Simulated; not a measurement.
Po, 84 electrons, occupied as [Xe] 4f14 5d10 6s1.5 6p4 7p0.5 (fractional occupations, a model configuration). Calculated with a radial shooting solver on a logarithmic mesh with Libxc functionals: scalar-relativistic Kohn-Sham, MS2 meta-GGA, spin-polarised, spherical densities, finite nucleus; open shells are filled with parallel spins first (spin-orbit coupling, left out, can overturn this in heavy ions); meta-GGA in the generalised Kohn-Sham scheme; Fermi nuclear charge, rms radius 5.5628 fm.

Local quantities along the radius. ELF = 1/(1 + alpha^2) is the electron localisation function; alpha = (tau - tau_W)/tau_unif compares the Pauli kinetic energy density with that of the uniform gas (summed over spins). tau is taken from the large components.

```
   r/bohr * ELF (the largest magnitude, 1, reaches the edge; | marks zero)
0.0005966 |                                                      *
0.0008416 |                                                      *
 0.001197 |                                                      *
 0.001688 |                                                      *
   0.0024 |                                                      *
 0.003386 |                                                      *
 0.004814 |                                                      *
 0.006791 |                                                     *
 0.009579 |                                                   *
  0.01362 |                                      *
  0.01921 |                    *
  0.02732 |                     *
  0.03853 |                                     *
  0.05479 |                                     *
  0.07729 |                    *
    0.109 |                           *
    0.155 |                                      *
   0.2187 |                *
   0.3109 |                                 *
   0.4386 |                                   *
   0.6236 |                *
   0.8797 |                                  *
    1.241 |                            *
    1.764 |                  *
    2.489 |                                  *
    3.539 |                              *
    4.992 | *
    7.098 |*
    10.01 |             *
    14.12 |        *
    20.08 |*
```

On this mesh the ELF has minima near r = 0.023, 0.092, 0.22, 0.62, 1.8, 6.0 bohr, which separate the shells, and maxima near 0.046 (0.74), 0.16 (0.70), 0.37 (0.72), 1.0 (0.66), 3.0 (0.67), 10 (0.26).

Time and hardware: the calculation behind this took 0.37 s of wall time on one thread of Arm Neoverse N1. The host was shared with other jobs, which can slow a run.
